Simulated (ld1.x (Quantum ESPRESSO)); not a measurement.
# Building the TM potential for Nd (PBE, fully relativistic).

Input for ld1.x (Quantum ESPRESSO) 7.5:

```
&input
   title='Nd', zed=60., rel=2, dft='PBE', iswitch=3,
   config='[Xe] 4f4 5d0 6s1 6p0', rel_dist='average',
   nld=7, rlderiv=3.60, eminld=-4.0, emaxld=5.0, deld=0.02
 /
 &inputp
   pseudotype=2, tm=.true., lloc=0,
   nlcc=.true., rcore=1.10,
   file_pseudopw='Nd.UPF', file_wfcaegen='ae.wfc', file_wfcncgen='nc.wfc', file_beta='beta', file_chi='chi'
 /
4
5P  2  1   6.00   0.00  2.65  2.65  0.0
5D  3  2   0.00   0.00  2.10  2.10  0.0
4F  4  3   4.00   0.00  1.10  1.10  0.0
6S  1  0   1.00   0.00  3.30  3.30  0.0
 &test
   configts(1)='4f4 5p6 5d0 6s1 6p0'
 /
```

Command:

```bash
ld1.x < Nd.in > Nd.out
```

The program printed (shortened: banner, matrices, multipoles, cross overlaps and the repeated all-electron block are left out):

```
[... start of the log left out ...]
     Fully relativistic calculation: |psi|^2

     Wfc 5P LC norm =  0.99982766 SC norm =  0.00017231 missing  0.00000004

     Wfc 5P LC norm =  0.99984418 SC norm =  0.00015567 missing  0.00000015

     Wfc 5D LC norm =  0.99993971 SC norm =  0.00006026 missing  0.00000003

     Wfc 5D LC norm =  0.99994232 SC norm =  0.00005502 missing  0.00000266

     Wfc 4F LC norm =  0.99962809 SC norm =  0.00037191 missing  0.00000000

     Wfc 4F LC norm =  0.99963578 SC norm =  0.00036402 missing  0.00000020

      Wfc   5P  rcut= 2.666  Using Troullier-Martins method

      Wfc   5P  rcut= 2.666  Using Troullier-Martins method

      Wfc   5D  rcut= 2.076  Using Troullier-Martins method

      Wfc   5D  rcut= 2.076  Using Troullier-Martins method

      Wfc   4F  rcut= 1.111  Using Troullier-Martins method

      Wfc   4F  rcut= 1.111  Using Troullier-Martins method

     ------------------- End of pseudopotential generation -------------------

     Computing logarithmic derivative in   3.62163

 %%%%%%%%%%%%%%%%%%%%%%%%%%%%%%%%%%%%%%%%%%%%%%%%%%%%%%%%%%%%%%%%%%%%%%%%%%%%%%
     Error in routine run_pseudo (1):
     Errors in PS-KS equation
 %%%%%%%%%%%%%%%%%%%%%%%%%%%%%%%%%%%%%%%%%%%%%%%%%%%%%%%%%%%%%%%%%%%%%%%%%%%%%%

     stopping ...
```

The run stopped because the pseudo-atom solver did not find the valence states with the expected number of nodes, which is the usual sign of a ghost state.

The run took about 1.1 s on one core of a shared server CPU.
